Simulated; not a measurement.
`C=C[SiH](N)Cl` + `N[SiH2]S` → `N[SiH2]S[SiH](N)Cl` + `C=C`  (ligand exchange at the Si–C bond)

Computed with an electronic-structure code on PBE0-D4/def2-TZVP structures; ΔE is electronic, products minus reactants. CCSD(T)/CBS is the MP2 limit (def2-TZVPP, def2-QZVPP) plus CCSD(T) − MP2 in def2-TZVPP, frozen cores. This one scheme is used for every species. Functionals use def2-TZVPP. B3LYP here is the variant with VWN-RPA as its local correlation; programs differ in this. Each species was taken in one conformer, which may not be the lowest.

`C=C[SiH](N)Cl`:

```xyz
11

C    -1.265    1.211    1.038
C    -0.056    0.708    0.809
Si    0.482   -0.085   -0.773
N     1.104   -1.633   -0.430
Cl   -1.145   -0.075   -2.064
H    -2.043    1.187    0.280
H    -1.528    1.667    1.988
H     0.686    0.760    1.605
H     1.546    0.661   -1.483
H     0.584   -2.268    0.155
H     1.635   -2.131   -1.126
```

`N[SiH2]S`:

Cartesian coordinates in Å:
```
N 0.105 -0.971 -1.046
Si 0.195 -0.087 0.411
S -1.123 1.612 0.385
H -0.461 -1.800 -1.103
H 0.229 -0.535 -1.944
H 1.554 0.459 0.655
H -0.172 -1.047 1.482
H -0.327 2.368 1.160
```

`N[SiH2]S[SiH](N)Cl`:

```xyz
13

N     1.650   -0.985   -0.584
Si    0.149   -1.710   -0.222
S    -1.643   -0.668   -0.869
Si   -1.131    1.266   -0.209
N    -0.282    1.157    1.272
Cl    0.155    2.276   -1.466
H     1.945   -0.926   -1.546
H     1.881   -0.135   -0.091
H     0.060   -1.906    1.242
H     0.046   -3.002   -0.942
H    -2.378    2.063   -0.226
H    -0.669    0.608    2.023
H     0.217    1.962    1.617
```

`C=C`:

```xyz
6

C    -0.023    0.312    0.583
C     0.023   -0.312   -0.583
H    -0.931    0.345    1.175
H     0.845    0.816    0.994
H     0.931   -0.345   -1.175
H    -0.845   -0.816   -0.994
```

| level | ΔE (kJ/mol) |
| --- | --- |
| PBE0-D4 | -72.3 |
| B3LYP-D4 | -70.1 |
| ωB97M-V | -69.6 |
| PBE | -63.5 |
| r2SCAN | -69.3 |
| HF/def2-QZVPP | -54.1 |
| SCS-MP2/def2-QZVPP | -67.4 |
| CCSD/CBS(def2) | -65.2 |

What does CCSD(T)/CBS give? (An estimate is asked.)

The program gave: -68.3 kJ/mol. The listed levels differ from it by -4.0, -1.8, -1.3, 4.8, -1.0, 14.2, 0.9, 3.1 kJ/mol.

Largest T1 diagnostic among the species: 0.011.

In def2-TZVPP, CCSD(T) changes the Hartree–Fock value by −11.4 kJ/mol (the triples alone add −3.1 kJ/mol) and MP2 changes it by −16.9 kJ/mol. The D4 term adds −13.6 kJ/mol with B3LYP and −7.8 kJ/mol with PBE0; it sums over pairs of atoms, weighted by their polarisabilities, and B3LYP, whose exchange is more repulsive, gets the larger term.

CCSD(T)/CBS has its own doubt, a few kJ/mol and more with outer-core shells, so smaller differences from it don't rank the levels.

Wall times of runs on species here (6 to 13 atoms): PBE0-D4/def2-TZVPP single point (4 runs), 0.5 to 3.6 s each on 2 to 4 threads, plus one NVIDIA H100 GPU for one of the runs; CCSD(T)/def2-QZVPP single point, 7 s on one NVIDIA H100 GPU, with 2 threads; B97M-V/def2-TZVPP single point (3 runs), 1.6 to 9 s each on 2 to 4 threads; MP2/def2-QZVPP single point (3 runs), 7 to 25 s each on 2 to 4 threads, plus one NVIDIA H100 GPU for one of the runs; CCSD(T)/def2-TZVPP single point (4 runs), 2.7 s to 2.2 min each on 2 to 4 threads, plus one NVIDIA H100 GPU for one of the runs; PBE0-D4/def2-TZVP vibrational analysis (3 runs), 12 s to 2.9 min each on 2 to 4 threads. They ran on AMD EPYC 7R13 or Arm Neoverse V1 (where recorded). Some hosts and some GPUs were shared, and the program was a development build.
